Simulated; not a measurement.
One geometry of RuCp(C5H4SiH3) (C10H12RuSi), several levels of theory.

```yaml
crystal:
  periodic: [false, false, false]
  atoms:
    - {symbol: Ru, position_ang: [-0.029135, 0.471355, 0.208326]}
    - {symbol: C, position_ang: [0.623604, 1.452381, 2.038147]}
    - {symbol: C, position_ang: [1.192288, 0.134713, 1.979656]}
    - {symbol: C, position_ang: [0.112926, -0.812483, 1.960946]}
    - {symbol: C, position_ang: [-1.122782, -0.081596, 2.006969]}
    - {symbol: C, position_ang: [-0.806869, 1.318798, 2.055145]}
    - {symbol: H, position_ang: [1.180163, 2.389976, 2.073960]}
    - {symbol: H, position_ang: [2.256357, -0.105159, 1.963273]}
    - {symbol: H, position_ang: [0.214156, -1.898581, 1.927640]}
    - {symbol: H, position_ang: [-2.123683, -0.515390, 2.016207]}
    - {symbol: H, position_ang: [-1.526776, 2.136864, 2.106715]}
    - {symbol: C, position_ang: [0.022525, -0.687474, -1.629058]}
    - {symbol: Si, position_ang: [0.151194, -2.544903, -1.554980]}
    - {symbol: C, position_ang: [-1.191541, 0.097528, -1.581860]}
    - {symbol: C, position_ang: [-0.840398, 1.487364, -1.541177]}
    - {symbol: C, position_ang: [0.590742, 1.583211, -1.560827]}
    - {symbol: C, position_ang: [1.122427, 0.252387, -1.613807]}
    - {symbol: H, position_ang: [1.418318, -2.928918, -0.861752]}
    - {symbol: H, position_ang: [0.165201, -3.171390, -2.915826]}
    - {symbol: H, position_ang: [-1.016780, -3.099494, -0.805820]}
    - {symbol: H, position_ang: [-2.207398, -0.300910, -1.579748]}
    - {symbol: H, position_ang: [-1.538951, 2.324067, -1.506603]}
    - {symbol: H, position_ang: [1.172589, 2.505392, -1.544195]}
    - {symbol: H, position_ang: [2.181815, -0.007718, -1.641330]}
basis:
  gaussian: {orbitals: def2-SVP, initial_orbitals: start.molden}
correlation: {method: ccsd_t}
scf: {omitted_lower_state_checks: [starts]}
output: {orbitals: {seedname: orbitals}}
```

The file start.molden holds the orbitals of an earlier run on this structure, at another level or in another basis.

```sh
$ dft run in.yaml --threads 2 --pin off --events-out ev --progress --plain --max-ram 32768MiB --backend cuda --devices 0, --max-vram 18GiB
```

Output, abridged:

```
Functional definition: HF
2570 factors; integrals over basis functions are off by at most 1.5e-3 eV
mean field evaluation 1: about -20904.2276 eV, gradient 3.1e1 eV
mean field evaluation 2: about -20906.2025 eV, gradient 1.7e0 eV
mean field evaluation 4: about -20906.8392 eV, gradient 1.4e0 eV
mean field evaluation 8: about -20906.8460 eV, gradient 1.5e-4 eV
mean field -20906.84597648 eV, -768.3124184666 hartree, gradient 2.1e-6 eV, S^2 0.000000; 0 other end points of the search recorded, 0 dependent functions left out
15 core orbitals not correlated: weight in the atoms' cores, before any rotation towards them, 1.000 or more for the frozen orbitals, at most 0.000 for the correlated occupied ones
reference -20906.84597648 eV, -768.3124184666 hartree; 36, 36 occupied and 198, 198 virtual orbitals, 2570 factors
second order -52.74744966 eV of doubles, -0.00000000 eV of singles
cycle   1  -49.99628051 eV  change     2.8e0 eV  update   2.8e-1
cycle   2  -52.23170864 eV  change    -2.2e0 eV  update   1.2e-1
cycle   3  -52.74271834 eV  change   -5.1e-1 eV  update   5.2e-2
cycle   4  -52.72683824 eV  change    1.6e-2 eV  update   2.1e-2
cycle   5  -52.71818237 eV  change    8.7e-3 eV  update   1.1e-2
cycle   6  -52.71933401 eV  change   -1.2e-3 eV  update   4.8e-3
cycle   7  -52.71676790 eV  change    2.6e-3 eV  update   1.4e-3
cycle   8  -52.71581822 eV  change    9.5e-4 eV  update   4.9e-4
cycle   9  -52.71636640 eV  change   -5.5e-4 eV  update   1.4e-4
cycle  10  -52.71642250 eV  change   -5.6e-5 eV  update   6.0e-5
perturbative correction -2.62539217 eV, -0.0964813827 hartree
Total energy: -20962.18779116 eV, -770.3461926439 hartree
Checks for a lower state left out: starts
```

Hardware: 2 threads of AMD EPYC 7R13 on a shared host and a share (18 GiB) of an NVIDIA H100 80GB HBM3. Wall time 7.5 s.

Geometry: r2SCAN-D4/def2-SVP.

In the def2 sets Ru takes a core potential; there is no spin–orbit coupling. Correlated methods freeze 15 core orbitals; core or outer-core shells of Ru are correlated, in sets that lack core-valence functions.
